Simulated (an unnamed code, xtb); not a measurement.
One start relaxed at several levels (xtb for GFN2-xTB, else the unnamed code in def2-TZVP; the unnamed code runs restricted): C2H10OSi2 (intended: SMILES C[SiH2]C[SiH2]O), torsions set: C1-Si2-C3-Si4 = 0 deg, Si2-C3-Si4-O5 = 180 deg, H6-C1-Si2-C3 = 60 deg.

```xyz
15

C     -0.9364    -1.2986     1.1047
Si    -1.2410    -0.7078    -0.6391
C      0.0859     0.5153    -1.1193
Si     1.2787     0.7445     0.3002
O      2.4993     1.8688    -0.1398
H     -0.9617    -0.4327     1.7976
H      0.0574    -1.7884     1.1602
H     -1.7240    -2.0254     1.3910
H     -2.5583    -0.0585    -0.7107
H     -1.2070    -1.8562    -1.5566
H      0.6348     0.1362    -2.0056
H     -0.3841     1.4895    -1.3655
H      0.5475     1.2499     1.4714
H      1.8983    -0.5466     0.6341
H      2.0104     2.7103    -0.3227
```
Charge 0, spin multiplicity 1.

Bonds are judged by distance (1.2 times the sum of covalent radii, 1.32 for bridging hydrogen, 1.5 where pieces are held stiffly; atoms across a flat four-ring of two O, N, S or halogen bridges, and doubly bridged s-block atoms, are not joined).

```tsv
level	first stationary point	lowering from it (kcal/mol)	final structure	point group	C–Si bonds (Å)	O–Si bonds (Å)	C–H bonds (Å)	lowest mode (cm⁻¹)	rough cost (core-s, shared machine)
GFN2-xTB	minimum	0.0	same bonds	C1	1.895 to 1.900	1.631	1.086 to 1.091	38	-
PBE	minimum	0.0	same bonds	C1	1.875 to 1.892	1.671	1.099 to 1.104	25	700
PBE0	minimum	0.0	same bonds	C1	1.863 to 1.879	1.652	1.092 to 1.097	24	1000
```

GFN2-xTB: Another start of this set ends 0.76 kcal/mol lower at this level (same bonds; that end against this one: another conformation, O–Si–C–Si torsions 54° against 179°; C1).
PBE: Another start of this set ends 0.47 kcal/mol lower at this level (same bonds; that end against this one: another conformation, O–Si–C–Si torsions 61° against 171°; C1).
PBE0: Another start of this set ends 0.47 kcal/mol lower at this level (same bonds; that end against this one: another conformation, O–Si–C–Si torsions 62° against 173°; C1).
